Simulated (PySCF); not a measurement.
hydrogen peroxide (H2O2), singlet, at a GFN2-xTB geometry that is planar trans, unlike the real molecule, which is twisted about the O–O bond.

Input for PySCF:
```python
from pyscf import gto, scf, dft, solvent

mol = gto.M(
    atom='''
O    -0.023120    0.709965   -0.012564
O     0.023120   -0.709965    0.012564
H     0.913898    0.942485   -0.032627
H    -0.913898   -0.942485    0.032627
''',
    basis='cc-pvdz',
    charge=0,
    spin=0,
    verbose=4,
)

mf = dft.RKS(mol)
mf.xc = 'b3lyp'
mf = mf.PCM()
mf.with_solvent.method = 'IEF-PCM'
mf.with_solvent.eps = 19.264
mf.with_solvent.vdw_scale = 1.0
mf.kernel()
mf.analyze()
```

**Question.** Estimate the HOMO energy that B3LYP/cc-pVDZ, IEF-PCM(2-propanol) run with PySCF returns for this input.

**Answer.** -6.46 eV

**Question.** What is the computed dipole moment (B3LYP/cc-pVDZ, IEF-PCM(2-propanol))?

**Answer.** 0.00 D, by the inversion symmetry of this planar trans geometry. The twisted equilibrium form is polar.

**Question.** Predict the total energy from B3LYP/cc-pVDZ, IEF-PCM(2-propanol).

**Answer.** -151.564991 Ha

**Question.** What is the computed nuclear repulsion energy (B3LYP/cc-pVDZ, IEF-PCM(2-propanol))?

**Answer.** 37.3135 Eh
